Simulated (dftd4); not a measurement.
Input for dftd4:
```
$ dftd4 mol.xyz --func tpss --charge 0 --json dftd4.json --noedisp --property

# file mol.xyz
5

C     -0.01280289     0.20464514     1.02473773
C      0.00168582     0.32335442    -0.26381268
Cl    -0.02139799    -0.94010326     2.18439863
Cl     0.02057196    -1.07353155    -1.37258546
Cl     0.00474969     1.82728202    -1.08037495
```

### Question
What is the computed dispersion energy (D4 for tpss in dftd4)?

### Answer
-5.59 kcal/mol

### Question
Give the partial charges in atom order at the level D4 for tpss.

### Answer
C1 0.02, C2 0.08, Cl3 -0.04, Cl4 -0.03, Cl5 -0.03
